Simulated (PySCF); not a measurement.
Compound: Au(SPMe3)Me, C4H12AuPS (singlet state).
Cartesian coordinates in Å at the PBE0-D3(BJ)/def2-SVP level; atoms count from 1:
```
atom  x, y, z in Å
Au1    0.8415    1.4058   -1.6983
S2     1.0358    1.6571    0.7297
P3     0.0100   -0.0076    1.1348
C4     0.7722   -1.5126    0.4737
C5    -0.1016   -0.2432    2.9294
C6    -1.6948    0.0130    0.5218
H7     0.2026   -2.4057    0.7720
H8     1.8019   -1.5762    0.8523
H9     0.8081   -1.4240   -0.6218
H10   -0.6603   -1.1593    3.1720
H11    0.9147   -0.3063    3.3429
H12   -0.6056    0.6283    3.3704
H13   -1.6617    0.1045   -0.5739
H14   -2.2048    0.8958    0.9317
H15   -2.2273   -0.9044    0.8148
C16    0.6944    1.2266   -3.7246
H17   -0.3566    1.1431   -4.0463
H18    1.2396    0.3407   -4.0895
H19    1.1290    2.1179   -4.2066
```

Theory: PySCF, PBE0-D3(BJ)/def2-SVP geometry optimisation, gas phase, def2 core potentials past Kr.

Masses are those of the commonest isotopes; rigid-rotor values at the optimised geometry. 

Q: What are A, B and C (cm⁻¹)?

A: Ia = 212.44, Ib = 961.21, Ic = 1027.16 u·Å²; 505379 MHz·u·Å²/I gives 2379, 525.8 and 492.0 MHz, that is A = 0.07935, B = 0.01754, C = 0.01641 cm⁻¹.

Q: What kind of rotor is it?

A: A near-prolate asymmetric top; Ray's κ = -0.964.

Q: Is it planar, by Δ = Ic − Ia − Ib?

A: Not planar: Δ = Ic − Ia − Ib = -146.49 u·Å². For a rigid frame Δ = −2 Σ m c², so Σ m c² = 73.25 u·Å² lies off the ab plane: 22.75 from hydrogen and 50.50 from heavier atoms. The atom farthest from that plane is 2.35 Å away.

Q: Give the other two planar moments, Paa and Pbb, and the rms extents of the mass along the axes.

A: Paa = Σ m a² = (Ib + Ic − Ia)/2 = 887.96 and Pbb = Σ m b² = (Ia + Ic − Ib)/2 = 139.20 u·Å². With the mass M = 320.01 u, the rms extents √(P/M) along a, b and c are 1.67, 0.66, 0.48 Å.

Q: Where do the levels up to J = 4 lie, in MHz?

A: Above 0(0,0):
J = 1: 1(0,1) 1018, 1(1,1) 2871, 1(1,0) 2905
J = 2: 2(0,2) 3053, 2(1,2) 4873, 2(1,1) 4974, 2(2,1) 10533, 2(2,0) 10534
J = 3: 3(0,3) 6104, 3(1,3) 7875, 3(1,2) 8078, 3(2,2) 13587, 3(2,1) 13589, 3(3,1) 22937, 3(3,0) 22937
J = 4: 4(0,4) 10171, 4(1,4) 11878, 4(1,3) 12215, 4(2,3) 17657, 4(2,2) 17664, 4(3,2) 27009, 4(3,1) 27009, 4(4,1) 40098, 4(4,0) 40098

Q: Which types of transition are allowed, and where do some lines up to J = 5 fall?

A: The dipole components are |μa| = 7.61 D, |μb| = 2.52 D, |μc| = 0.00 D. Intensities carry the squares of the components, which stand as 1.00 : 0.11 : 0.00 (a : b : c). Some lines, for components of 0.1 D or more:

```json
{"type": "b", "branch": "Q", "J(Ka,Kc)": "4(1,3) ← 4(0,4)", "MHz": "2044", "lower level (cm⁻¹)": "0.339"}
{"type": "a", "branch": "R", "J(Ka,Kc)": "2(1,1) ← 1(1,0)", "MHz": "2069", "lower level (cm⁻¹)": "0.097"}
{"type": "b", "branch": "Q", "J(Ka,Kc)": "5(1,4) ← 5(0,5)", "MHz": "2136", "lower level (cm⁻¹)": "0.509"}
{"type": "a", "branch": "R", "J(Ka,Kc)": "4(2,2) ← 3(2,1)", "MHz": "4075", "lower level (cm⁻¹)": "0.453"}
{"type": "a", "branch": "R", "J(Ka,Kc)": "4(1,3) ← 3(1,2)", "MHz": "4138", "lower level (cm⁻¹)": "0.269"}
{"type": "a", "branch": "R", "J(Ka,Kc)": "5(3,3) ← 4(3,2)", "MHz": "5090", "lower level (cm⁻¹)": "0.901"}
{"type": "a", "branch": "R", "J(Ka,Kc)": "5(3,2) ← 4(3,1)", "MHz": "5091", "lower level (cm⁻¹)": "0.901"}
{"type": "b", "branch": "Q", "J(Ka,Kc)": "3(2,1) ← 3(1,2)", "MHz": "5511", "lower level (cm⁻¹)": "0.269"}
{"type": "b", "branch": "Q", "J(Ka,Kc)": "4(2,3) ← 4(1,4)", "MHz": "5780", "lower level (cm⁻¹)": "0.396"}
{"type": "b", "branch": "R", "J(Ka,Kc)": "3(2,1) ← 2(1,2)", "MHz": "8716", "lower level (cm⁻¹)": "0.163"}
{"type": "b", "branch": "Q", "J(Ka,Kc)": "4(3,1) ← 4(2,2)", "MHz": "9345", "lower level (cm⁻¹)": "0.589"}
{"type": "b", "branch": "Q", "J(Ka,Kc)": "4(3,2) ← 4(2,3)", "MHz": "9351", "lower level (cm⁻¹)": "0.589"}
{"type": "b", "branch": "R", "J(Ka,Kc)": "4(2,2) ← 3(1,3)", "MHz": "9789", "lower level (cm⁻¹)": "0.263"}
{"type": "b", "branch": "Q", "J(Ka,Kc)": "4(4,0) ← 4(3,1)", "MHz": "13089", "lower level (cm⁻¹)": "0.901"}
{"type": "b", "branch": "R", "J(Ka,Kc)": "4(4,1) ← 3(3,0)", "MHz": "17161", "lower level (cm⁻¹)": "0.765"}
```

Whether it is a minimum is left open (no frequencies). No vibrational averaging or centrifugal distortion is included, and the geometry carries the error of its method. A rigid rotor knows nothing of internal rotation, which can split or shift real lines.

The PBE0-D3(BJ)/def2-SVP geometry optimisation behind this (19 atoms in its input) took 4.7 min (wall time) on one thread of Arm Neoverse V2, with a peak memory of 0.85 GiB. The host was shared with other jobs.
